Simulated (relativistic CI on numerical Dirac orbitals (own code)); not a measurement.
No⁶⁵⁺: sensitivity of the levels to the model

Base calculation: Dirac-Coulomb-Breit CI, orbitals from a KLI potential per configuration, a model potential for QED, unscaled Slater integrals.

Configuration list (outside the closed core [Ar] 3d10): 4s2 4p6 4d, 4s2 4p6 4f, 4s2 4p5 4d2, 4s2 4p5 4d 4f, 4s 4p6 4d2, 4s 4p6 4d 4f, 4s2 4p6 5s, 4s2 4p6 5p, 4p6 4d3, 4p5 4d4, 4p5 4d3 4f, 4s 4p6 4f2, 4s 4p5 4f3, 4p6 4f3. Double excitations out of closed p, d and f shells are left out; levels of such configurations are missing from the list, as are those of other unlisted configurations, and high levels can miss mixing partners.

Variants: (1) P86 correlation estimate; (2) QED terms removed. Shifts of the energy above 4s2 4p6 4d 2D_3/2, in eV, for the lowest level and the first level of each name with at least 55 % of one term (blank where a level changes its place among those of its configuration and J or its character, or is not in the variant):

```tsv
Level	Base	Δ(1)	Δ(2)
4s2 4p6 4d 2D_3/2	0.000	0.000	0.000
4s2 4p6 4d 2D_5/2	102.690	+0.001	-0.205
4s2 4p5 4d2 4D°_1/2	262.796	+0.241	+1.188
4s2 4p5 4d2 4G°_9/2	361.657	+0.242	+0.990
4s2 4p5 4d2 2H°_11/2	368.930	+0.242	+0.989
4s2 4p5 4d2 2G°_9/2	381.770	+0.242	+0.988
4s2 4p5 4d2 2P°_1/2	410.770	+0.242	+0.995
4s2 4p6 4f 2F°_5/2	438.657	+1.357	+0.423
4s2 4p6 4f 2F°_7/2	443.698	+1.706	+0.101
4s2 4p5 4d2 4G°_11/2	463.723	+0.242	+0.786
4s2 4p5 4d 4f 4G_5/2	658.915	+2.297	+1.245
4s2 4p5 4d 4f 4D_1/2	675.098	+2.296	+1.246
```

At this charge energies of transitions that change n are usually good to better than 1 %, and those within a shell (Δn = 0) to a few per cent.

Ionisation energy from the two ground configurations alone: base 4499.75 eV; P86 correlation estimate 4501.75 eV. The NIST ASD value (theoretical) is 4500 eV.

LS names give the leading component of a level, which can be under half, so a name can repeat, a term be missing and a line seem to break the LS rules.

Run times: 3 timed runs behind this took 1.4 to 1.7 s of wall time each, on one thread of Arm Neoverse V2. The hosts were shared, so the times are rough.
